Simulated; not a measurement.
One start relaxed at several levels (unnamed code in def2-TZVP; correlated levels with the program's default frozen cores; r2SCANh unrestricted, CAM-B3LYP unrestricted, MP2 restricted, CCSD(T) restricted): [BClH]+, multiplicity 1.

```xyz
3

B     -0.1245    -0.0284     0.0139
Cl     1.4030     0.0849     0.0273
H     -1.2784    -0.0565    -0.0411
```
Charge +1, spin multiplicity 1.

MP2 started from a stationary point reached with r2SCANh/def2-TZVP; CCSD(T) started from a stationary point reached with r2SCANh/def2-TZVP. Bonds are judged by distance (1.2 times the sum of covalent radii, 1.32 for bridging hydrogen, 1.5 where pieces are held stiffly; atoms across a flat four-ring of two O, N, S or halogen bridges, and doubly bridged s-block atoms, are not joined).

| level | first stationary point | lowering from it (kcal/mol) | final structure | point group | B–Cl bonds (Å) | B–H bonds (Å) | lowest mode (cm⁻¹) | rough cost (core-s, shared machine) |
|---|---|---|---|---|---|---|---|---|
| r2SCANh | minimum | 0.0 | same bonds, linear | C∞v | 1.590 | 1.172 | 716 | 20 |
| CAM-B3LYP | minimum | 0.0 | same bonds, linear | C∞v | 1.585 | 1.171 | 724 | 20 |
| MP2 | minimum | 0.0 | same bonds, linear | C∞v | 1.592 | 1.172 | 722 | 20 (from a pre-relaxed start) |
| CCSD(T) | minimum | 0.0 | same bonds, linear | C∞v | 1.596 | 1.175 | 710 | 80 (from a pre-relaxed start) |

No other multiplicity that converged ends lower.
r2SCANh, CAM-B3LYP: At the end point <S²> = 0.00.
